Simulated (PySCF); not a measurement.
C4H3Br. Atoms are numbered in the order given.

```xyz
8

C     -1.0052     2.7888     0.0000
C     -0.0172     2.0829     0.0000
C      1.1585     1.2874     0.0000
C      1.2126    -0.0563     0.0000
Br    -0.2996    -1.1782     0.0000
H     -1.8855     3.4034     0.0000
H      2.1195     1.8161     0.0000
H      2.1593    -0.5981     0.0000
```

Geometry: B3LYP-D3(BJ)/def2-SVP.

The numbers are results of r2SCAN/def2-TZVP (PySCF), not measurements.

Atomic charges (e):

```
atom  meta-Löwdin    IAO  Löwdin  Mulliken
----  -----------  -----  ------  --------
C1              …  -0.22   -0.07     -0.06
C2          -0.03  -0.02   -0.11      0.03
C3              …  -0.17   -0.20     -0.37
C4              …  -0.20   -0.40     -0.06
Br5             …   0.04    0.34     -0.03
H6           0.18   0.21    0.13      0.20
H7           0.15   0.19    0.17      0.14
H8           0.15   0.18    0.14      0.15
```

Q: Complete the blanks. (The exact figures need the calculation; the answer reports its results.)

A: 
- C1, meta-Löwdin: -0.19
- C3, meta-Löwdin: -0.13
- C4, meta-Löwdin: -0.13
- Br5, meta-Löwdin: 0.00

Q: Give the Mayer and Wiberg (Löwdin basis) orders of the bonds. (Estimate from the structure and the level; the computed values follow.)

A: 
| bond | Mayer | Wiberg |
|---|---|---|
| C1–C2 | 2.69 | 2.87 |
| C2–C3 | 1.27 | 1.38 |
| C3–C4 | 1.85 | 1.99 |
| C4–Br5 | 1.10 | 1.67 |
| C1–H6 | 0.94 | 0.92 |
| C3–H7 | 0.93 | 0.79 |
| C4–H8 | 0.94 | 0.86 |
